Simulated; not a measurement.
# Match the barriers

Saddle point of CH7NOSi, closed shell (CH₄OSi ([O][CH][SiH3]) + NH₃ → CH₄OSi ([OH][CH][SiH2]) + NH₃; bonds formed: H1–N7, O5–H6; bonds broken: H1–Si2, H6–N7), PBE0-D4/def2-TZVP structure:

```json
{"atom": "H1", "x (Å)": "-1.1565", "y (Å)": "-0.2711", "z (Å)": "0.0931"}
{"atom": "Si2", "x (Å)": "0.4497", "y (Å)": "-1.3061", "z (Å)": "0.5655"}
{"atom": "C3", "x (Å)": "1.4535", "y (Å)": "-0.0339", "z (Å)": "-0.4779"}
{"atom": "H4", "x (Å)": "2.3709", "y (Å)": "-0.3402", "z (Å)": "-1.0312"}
{"atom": "O5", "x (Å)": "1.0873", "y (Å)": "1.1285", "z (Å)": "-0.6547"}
{"atom": "H6", "x (Å)": "-0.6057", "y (Å)": "1.2754", "z (Å)": "-0.3304"}
{"atom": "N7", "x (Å)": "-1.5389", "y (Å)": "0.8270", "z (Å)": "-0.1586"}
{"atom": "H8", "x (Å)": "0.8487", "y (Å)": "-0.8073", "z (Å)": "1.9307"}
{"atom": "H9", "x (Å)": "1.2298", "y (Å)": "-2.5770", "z (Å)": "0.4091"}
{"atom": "H10", "x (Å)": "-2.0116", "y (Å)": "1.2374", "z (Å)": "0.6390"}
{"atom": "H11", "x (Å)": "-2.1271", "y (Å)": "0.8671", "z (Å)": "-0.9845"}
```

Program: an electronic-structure code. Basis: def2-TZVPP, with def2-QZVPP for the basis limit. Cores are frozen in the correlated methods. B3LYP uses VWN-RPA correlation. Extrapolation: Hartree–Fock as exp(−7.88 √X), correlation as X^−2.97. Four methods, as single points on the PBE0-D4 structures, gave these electronic barriers from the start structure: 0.759, 1.386, 1.621, 2.073 eV.

Q: The methods were, in alphabetical order, B3LYP-D4, BHLYP-D4, HF, SPW92. Which gave which? (A judgement: the text doesn't fix the answer.)

A: The calculation gives: SPW92 0.759; B3LYP-D4 1.386; BHLYP-D4 1.621; HF 2.073 eV. For comparison, CCSD(T) at an estimated basis limit (MP2 extrapolated from triple and quadruple zeta, plus CCSD(T) − MP2 in triple zeta) gives 1.568 eV.

No T1 diagnostic of these runs exceeds 0.018. The restricted Hartree–Fock reference is unstable towards an unrestricted one at one or more of these structures. A large double-excitation amplitude points to some diradical character; no triplet was computed.

Labels in which every atom is bracketed show which atoms are joined, not bond orders.

For scale, one of the runs: CCSD(T)/def2-TZVPP, 233 basis functions, launched by `dft run in.yaml --threads 4 --pin off --events-out ev --progress --plain --max-ram 9574MiB`. Hardware: 4 CPU threads of an Intel Xeon, shared host. Wall time 120 s; peak host memory 4.2 GiB.
